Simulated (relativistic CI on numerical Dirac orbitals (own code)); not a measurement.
**Line list: Electric-dipole lines, Cn⁵⁴⁺**

These numbers are calculated, not measured: Dirac-Coulomb-Breit CI, separate exchange-only KLI orbitals for each configuration, model QED (radiative potential, 1s self-energy scaled to tabulated hydrogen-like ionisation energies up to Z = 110 and extrapolated), unscaled Slater integrals (own radial code, finite nucleus).

Configurations in the expansion (outside the closed core [Ar] 3d10): 4s2.4p6.4d10.4f12, 4s2.4p6.4d9.4f13, 4s2.4p6.4d10.4f11.5s, 4s2.4p6.4d8.4f14, 4s2.4p6.4d10.4f10.5s2, 4s2.4p5.4d10.4f13, 4s2.4p6.4d10.4f11.5p, 4s2.4p6.4d10.4f10.5s.5p, 4s2.4p6.4d9.4f12.5s, 4s2.4p6.4d10.4f11.5d, 4s2.4p6.4d9.4f11.5s2, 4s2.4p4.4d10.4f14, 4s2.4p6.4d8.4f13.5s, 4s2.4p6.4d10.4f10.5s.5d, 4s2.4p6.4d10.4f10.5p2, 4s.4p6.4d10.4f13, 4s2.4p6.4d9.4f12.5p, 4s2.4p6.4d10.4f11.5f, 4s2.4p5.4d9.4f14, 4s2.4p6.4d10.4f11.6s, 4s2.4p6.4d10.4f11.5g, 4s2.4p6.4d8.4f13.5d, 4s2.4p5.4d10.4f11.5s2, 4s2.4p5.4d10.4f12.5s, 4p6.4d10.4f14, 4s2.4p6.4d10.4f11.6d, 4s.4p6.4d9.4f14, 4s2.4p6.4d10.4f11.7s, 4s2.4p4.4d10.4f13.5s, 4s.4p5.4d10.4f14, 4s2.4p4.4d10.4f13.5p, 4p6.4d10.4f13.5s. Levels of other configurations are missing.

```
λ vac (Å)                            Lower                             Upper   A (s⁻¹)        gf  Branching (%)
   19.864      4s2.4p6.4d10.4f12 3H_4 [11]      4s2.4p6.4d9.4f13 3G°_3 [195]  9.00e+12  3.73e+00           92.8
   20.121       4s2.4p6.4d10.4f12 1I_6 [9]      4s2.4p6.4d9.4f13 1H°_5 [185]  7.77e+12  5.19e+00           88.3
   20.172       4s2.4p6.4d10.4f12 3H_5 [5]      4s2.4p6.4d9.4f13 3G°_4 [168]  4.82e+12  2.64e+00           67.1
   23.290       4s2.4p6.4d10.4f12 3H_6 [1]       4s2.4p6.4d9.4f13 3G°_5 [69]  6.24e+12  5.58e+00           95.5
   23.757       4s2.4p6.4d10.4f12 3H_5 [5]       4s2.4p6.4d9.4f13 3G°_4 [94]  2.73e+12  2.08e+00           69.7
   23.958  4s2.4p6.4d10.4f11.5s 3H°_6 [18]    4s2.4p6.4d9.4f12.5s 3H_6 [385]  4.12e+12  4.61e+00           91.3
   24.027  4s2.4p6.4d10.4f11.5s 3I°_7 [15]    4s2.4p6.4d9.4f12.5s 3I_7 [368]  3.26e+12  4.23e+00           95.0
   24.050  4s2.4p6.4d10.4f11.5s 5I°_8 [14]    4s2.4p6.4d9.4f12.5s 5I_8 [360]  3.41e+12  5.03e+00           94.6
   24.215       4s2.4p6.4d10.4f12 3F_4 [2]       4s2.4p6.4d9.4f13 3F°_4 [59]  2.42e+12  1.91e+00           95.8
   30.032  4s2.4p6.4d10.4f11.5s 5I°_8 [14]   4s2.4p6.4d10.4f11.5p 5I_8 [201]  2.25e+12  5.16e+00           60.6
   30.052  4s2.4p6.4d10.4f11.5s 3H°_6 [18]   4s2.4p6.4d10.4f11.5p 3I_7 [208]  3.58e+12  7.26e+00           90.0
   30.061  4s2.4p6.4d10.4f11.5s 3F°_4 [24]   4s2.4p6.4d10.4f11.5p 3G_5 [218]  3.61e+12  5.37e+00           93.5
   30.162  4s2.4p6.4d10.4f11.5s 3H°_6 [30]   4s2.4p6.4d10.4f11.5p 5H_7 [232]  3.28e+12  6.70e+00           84.6
   30.168  4s2.4p6.4d10.4f11.5s 3G°_5 [16]   4s2.4p6.4d10.4f11.5p 3H_6 [203]  2.87e+12  5.09e+00           77.8
   30.178  4s2.4p6.4d10.4f11.5s 5I°_8 [14]   4s2.4p6.4d10.4f11.5p 5K_9 [198]  3.97e+12  1.03e+01          100.0
   30.184  4s2.4p6.4d10.4f11.5s 5I°_7 [26]   4s2.4p6.4d10.4f11.5p 5K_8 [222]  3.95e+12  9.16e+00           99.4
   30.251  4s2.4p6.4d10.4f11.5s 3K°_8 [32]   4s2.4p6.4d10.4f11.5p 3L_9 [233]  3.93e+12  1.03e+01           99.3
   30.254  4s2.4p6.4d10.4f11.5s 3I°_7 [15]   4s2.4p6.4d10.4f11.5p 3I_7 [200]  2.31e+12  4.76e+00           67.3
   30.315  4s2.4p6.4d10.4f11.5s 3I°_7 [15]   4s2.4p6.4d10.4f11.5p 3H_6 [199]  3.11e+12  5.58e+00           97.3
   30.340  4s2.4p6.4d10.4f11.5s 3L°_9 [48]  4s2.4p6.4d10.4f11.5p 3M_10 [256]  3.95e+12  1.14e+01          100.0
```

Terms are leading LS components. Brackets give the number of a level in order of energy, since labels repeat. The list gives strong lines, with weight on those to low levels, without lines whose two gauges differ by over a factor of 2.5, among the lowest 400 of 9992 levels, so that lines to higher ones, which can be the strongest, are missing. Levels whose partners in the same complex of configurations lie outside the list can be far off, and so can their lines. Rates are taken at the computed energies, electric ones in the length gauge.

At this charge energies of transitions that change n are usually good to better than 1 %, and those within a shell (Δn = 0) to a few per cent.

LS names give the leading component of a level, which can be under half, so a name can repeat, a term be missing and a line seem to break the LS rules.

The run behind this needed 15 s of wall time on one thread (processor not recorded).
